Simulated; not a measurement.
Results at the PBE0-D4/def2-TZVP geometry: LUMO energy (B3LYP/def2-TZVPP) -0.76 eV; HOMO–LUMO gap (PBE0/def2-TZVPP) 7.63 eV; size of the dipole moment (B3LYP/def2-TZVPP) 2.16 D.

Each molecule was computed in one conformer, which needn't be the lowest.

(1) Which molecule gave them?
A. `O[Si](O)(Cl)[SiH](Cl)Cl`
B. `CN([SiH3])[SiH2]O`
C. `O[SiH](O)N[SiH2]Cl`
D. `O[SiH](O)O[SiH](F)F`

Answers

(1) A. The others give `CN([SiH3])[SiH2]O`: 0.04, 7.54, 2.10; `O[SiH](O)N[SiH2]Cl`: 0.06, 8.58, 1.76; `O[SiH](O)O[SiH](F)F`: 0.14, 9.98, 2.16.

B3LYP here is the variant with VWN-RPA as its local correlation; programs differ in this.

Wall time of a run on species here: PBE0-D4/def2-TZVP vibrational analysis, 1.8 min. It ran on one NVIDIA H100 GPU, with 2 threads (processor not recorded). Shared GPU; development build.
